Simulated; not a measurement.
Reactions of C2H9NOSi, SMILES `CN(C)[SiH2]O`.

Computed with an electronic-structure code on PBE0-D4/def2-TZVP structures; ΔE is electronic, products minus reactants. CBS: MP2 limit from def2 TZ/QZ plus the TZ coupled-cluster correction, frozen cores. This one scheme is used for every species, atoms too. Functionals use def2-TZVPP. No spin–orbit coupling; open shells (•) take unrestricted orbitals. Bonds to Ge are less sure, by a few kJ/mol each and by 10 to 20 or more in all where they break to atoms, as the def2 sets lack core-valence functions. Scalar relativity is left out up to krypton. Each species was taken in one conformer, which may not be the lowest.

```
                                                                 reaction  CCSD(T)/CBS(def2) (kJ/mol)
            `CN(C)[SiH2]O` + `N[SiH](O)Cl` → `O[SiH2]N[SiH](O)Cl` + `CNC`                          -5
                                     `CN(C)[SiH2]O` → H• + `CN(C)[SiH]O`•                         417
      `CN(C)[SiH2]O` + `O[Si](F)(Cl)Cl` → `CO[Si](F)(Cl)Cl` + `CN[SiH2]O`                           ?
                         `CN(C)[SiH2]O` → `[CH2]` (triplet) + `CN[SiH2]O`                         409
       `CN(C)[SiH2]O` + `[CH3][AlH][OH]` → `[CH3][AlH][O][SiH2]O` + `CNC`                         -66
          `CN(C)[SiH2]O` + `CC[O][AlH2]` → `CC(C)[O][AlH2]` + `CN[SiH2]O`                           ?
                `CN(C)[SiH2]O` + `CC[SiH2]S` → `CC[SiH2]SC` + `CN[SiH2]O`                         -15
`CN(C)[SiH2]O` + `N[C](O)(F)[GeH3]` → `NC(O)(F)[SiH2]O` + `C[N](C)[GeH3]`                           ?
                                          `CN(C)[SiH2]O` → `CC(O)N[SiH3]`                         122
```

(1) Fill in the missing values. (An estimate is asked.)

Largest T1 diagnostic: 0.014, for `CN(C)[SiH]O`•.

Answers

(1) Computed: `CN(C)[SiH2]O` + `O[Si](F)(Cl)Cl` → `CO[Si](F)(Cl)Cl` + `CN[SiH2]O`: +26.3 kJ/mol; `CN(C)[SiH2]O` + `CC[O][AlH2]` → `CC(C)[O][AlH2]` + `CN[SiH2]O`: -40.6 kJ/mol; `CN(C)[SiH2]O` + `N[C](O)(F)[GeH3]` → `NC(O)(F)[SiH2]O` + `C[N](C)[GeH3]`: +50.4 kJ/mol.

Wall-clock times of runs on species here (3 to 15 atoms): PBE0-D4/def2-TZVPP single point (19 runs), 0.5 to 8 s each on 2 to 4 threads, plus one NVIDIA H100 GPU for 3 of the runs; PBE0-D4/def2-TZVP vibrational analysis (13 runs), 1.9 s to 4.1 min each on 2 to 4 threads. They ran on various AMD EPYC, Arm Neoverse and Intel Xeon processors (where recorded). Some hosts and some GPUs were shared with other jobs. The program was a development build.
